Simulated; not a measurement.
The same bond dissociation along the group O, S, Se.

Program: an electronic-structure code. Geometries: PBE0-D4/def2-TZVP. ΔE: electronic, gas phase. CCSD(T)/CBS is the MP2 limit (def2-TZVPP, def2-QZVPP) plus CCSD(T) − MP2 in def2-TZVPP, frozen cores. This one scheme is used for every species. DFT in def2-TZVPP. B3LYP here is the variant with VWN-RPA as its local correlation; programs differ in this. No spin–orbit coupling; open shells (•) take unrestricted orbitals. For Se outer-core shells are correlated without core-valence functions, which leaves a few kJ/mol of doubt a bond. Scalar relativity is left out up to krypton. One conformer a species, not always the lowest.

| reaction | PBE0-D4 (kJ/mol) | ωB97M-V (kJ/mol) | B3LYP-D4 (kJ/mol) | CCSD(T)/CBS(def2) (kJ/mol) |
| --- | --- | --- | --- | --- |
| `C[SiH](N)O` → `[OH]`• + `C[SiH]N`• | 537 | 565 | 538 | 568 |
| `C[SiH](N)S` → `[SH]`• + `C[SiH]N`• | 389 | 405 | 378 | 402 |
| `C[SiH](N)[SeH]` → `[SeH]`• + `C[SiH]N`• | 350 | 358 | 339 | 368 |

Largest T1 diagnostic: 0.013, for `C[SiH]N`•.

Wall times of runs on species here (2 to 11 atoms): PBE0-D4/def2-TZVPP single point (7 runs), 0.41 to 5.5 s each; MP2/def2-QZVPP single point (3 runs), 15 to 26 s each. They ran on 2 to 4 threads of AMD EPYC 7R13 or Arm Neoverse V2 (where recorded). Some hosts were shared, so the times are rough. The program was a development build.
